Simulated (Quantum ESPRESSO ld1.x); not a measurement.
Input (ld1.x (Quantum ESPRESSO 7.5)):

```
 &input
    atom='Cf',
    iswitch=1,
    rel=1,
    dft='REVPBE',
    config='[He] 2s2 2p4',
    verbosity='high',
    prefix='ld1',
    max_out_wfc=37,
    file_charge='ld1.rho',
 /
```

Command: `OMP_NUM_THREADS=1 ld1.x < ld1.in > ld1.out`

It prints (banner and zero overlaps left out):

```
     Program LD1 v.7.5 starts

     --------------------------- All-electron run ----------------------------

     scalar relativistic calculation

     atomic number is 98.00
     dft =REVPBE   lsd =0 sic =0 latt =0  beta=0.20 tr2=1.0E-14
     Exchange-correlation= REVPBE
                           (   1   4   4   4   0   0   0)
     mesh =2149 r(mesh) =  99.38811 a.u. xmin = -8.00 dx = 0.00800
     1 Ry =  13.60569312 eV, c = 137.03599908

     n l     nl                  e(Ry)          e(Ha)          e(eV)
     1 0     1S 1( 2.00)  -10788.510625345   -5394.255312672-146785.1648226
     2 0     2S 1( 2.00)   -2649.554748840   -1324.777374420 -36049.0288253
     2 1     2P 1( 4.00)   -2288.613885128   -1144.306942564 -31138.1781981

     final scf error:  2.2E-16 reached in  22 iterations

     Etot =  -37539.863844 Ry,  -18769.931922 Ha, -510755.867340 eV

     Ekin =   49900.232890 Ry,   24950.116445 Ha,  678927.255466 eV
     Encl =  -88707.845482 Ry,  -44353.922741 Ha,-1206931.723237 eV
     Eh   =    1601.778977 Ry,     800.889489 Ha,   21793.313213 eV
     Exc  =    -334.030228 Ry,    -167.015114 Ha,   -4544.712781 eV
```

Run on one thread of a shared host, so times are rough (Intel(R) Xeon(R) Processor @ 2.60GHz): 0.59 s of CPU time, 0.61 s wall, 22 iterations on 2149 mesh points.
